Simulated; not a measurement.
Correlation energies from several functionals, in hartree. Species: K17+ [He]; B+ [He] 2s2; Ca+ [Ar] 4s1; Bh [Rn] 5f14 6d5 7s2. Method: non-relativistic Kohn-Sham, LDA (Slater exchange, Perdew-Wang correlation), spin-polarised, spherical densities, point nucleus; computed with a radial shooting solver on a logarithmic mesh with Libxc functionals. Every spin shell is full or empty, so the densities are truly spherical. Functionals are evaluated on that one density, not self-consistently.

functional,K17+,B+,Ca+,Bh
PW92,-0.23917,-0.25161,-1.5360,-11.543
VWN5,-0.24008,-0.25257,-1.5431,-11.588
PZ,-0.23979,-0.25141,-1.5330,-11.554
Wigner,-0.11098,-0.19345,-0.95855,-5.7136
LYP,-0.050012,-0.10694,-0.80486,-5.9088
PW91,-0.067137,-0.10246,-0.82081,-7.4595
AM05,-0.20843,-0.22051,-1.3973,-10.947
TPSS,-0.049138,-0.093280,-0.75111,-6.9718

Time and hardware: 4 timed runs behind this took 0.04 to 0.25 s of wall time each, on one thread (processor not recorded).
